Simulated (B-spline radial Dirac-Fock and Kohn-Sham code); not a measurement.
Magnetic form factor of the 4f shell of U³⁸⁺

System: uranium as U³⁸⁺, configuration [Kr] 4d10 4f8.

Method: Dirac-Fock orbitals of the configuration average with a finite nucleus. Computed with a radial B-spline solver. ⟨j_K⟩ is the integral of the 4f radial density with the spherical Bessel function j_K(4πsr), s = sin θ/λ.

Hund's rules give S = 3, L = 3, J = 6 for 4f8, so g = 1.500, and the dipole approximation is F = ⟨j0⟩ + C₂⟨j2⟩ with C₂ = (2 − g)/g = 0.333.

```
s (Å⁻¹)    ⟨j0⟩    ⟨j2⟩    ⟨j4⟩    ⟨j6⟩  F (dipole)
      0  1.0000  0.0000  0.0000  0.0000      1.0000
   0.05  0.9979  0.0009  0.0000  0.0000      0.9982
    0.1  0.9915  0.0034  0.0000  0.0000      0.9926
   0.15  0.9810  0.0076  0.0000  0.0000      0.9835
    0.2  0.9665  0.0133  0.0001  0.0000      0.9709
   0.25  0.9481  0.0205  0.0002  0.0000      0.9550
    0.3  0.9262  0.0291  0.0003  0.0000      0.9358
   0.35  0.9008  0.0388  0.0006  0.0000      0.9137
    0.4  0.8724  0.0496  0.0010  0.0000      0.8889
   0.45  0.8412  0.0613  0.0016  0.0000      0.8616
    0.5  0.8076  0.0736  0.0024  0.0001      0.8322
    0.6  0.7347  0.0994  0.0048  0.0001      0.7679
    0.7  0.6565  0.1257  0.0082  0.0003      0.6984
    0.8  0.5760  0.1509  0.0130  0.0007      0.6263
    0.9  0.4957  0.1738  0.0190  0.0013      0.5536
      1  0.4180  0.1934  0.0263  0.0022      0.4825
    1.1  0.3448  0.2090  0.0346  0.0035      0.4145
    1.2  0.2775  0.2203  0.0438  0.0053      0.3509
    1.4  0.1636  0.2295  0.0633  0.0104      0.2401
    1.6  0.0791  0.2229  0.0821  0.0175      0.1534
```

Radial moments of the shell: ⟨r²⟩ = 0.1155, ⟨r⁴⟩ = 0.02161, ⟨r⁶⟩ = 0.005988 in powers of bohr.
